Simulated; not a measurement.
The gradient vanishes at this geometry of C5H10Si (point group Cs).

```xyz
16

C      0.9104    -0.4025     0.0130
C      2.1413     0.4692     0.0630
C      1.0023    -1.7369    -0.0167
Si    -0.7627     0.4077    -0.0076
C     -2.2300    -0.7494    -0.0770
C     -0.9306     2.1048     0.0337
H      2.1412     1.1005     0.9554
H      2.1822     1.1426    -0.7970
H      3.0520    -0.1336     0.0699
H      0.1309    -2.3806    -0.0525
H      1.9644    -2.2424    -0.0057
H     -2.2138    -1.3681    -0.9768
H     -2.2588    -1.4180     0.7861
H     -3.1496    -0.1624    -0.0837
H     -0.0819     2.7762     0.0737
H     -1.8975     2.5928     0.0221
```
Charge 0, spin multiplicity 1.

Problem. A frequency calculation with B3LYP (VWN5)/def2-TZVP, restricted as run follows. What does it show?

Solution. Minimum. Harmonic wavenumbers (cm⁻¹): 65, 135, 152, 153, 181, 221, 322, 367, 394, 564, 587, 671, 683, 720, 742, 806, 835, 947, 961, 1004, 1026, 1068, 1239, 1292, 1400, 1410, 1444, 1455, 1463, 1477, 1496, 1650, 3022, 3032, 3074, 3088, 3096, 3111, 3113, 3143, 3191, 3222. Another start of this set ends 30.7 kcal/mol lower at this level (C[SiH]1CC=CC1; Cs).
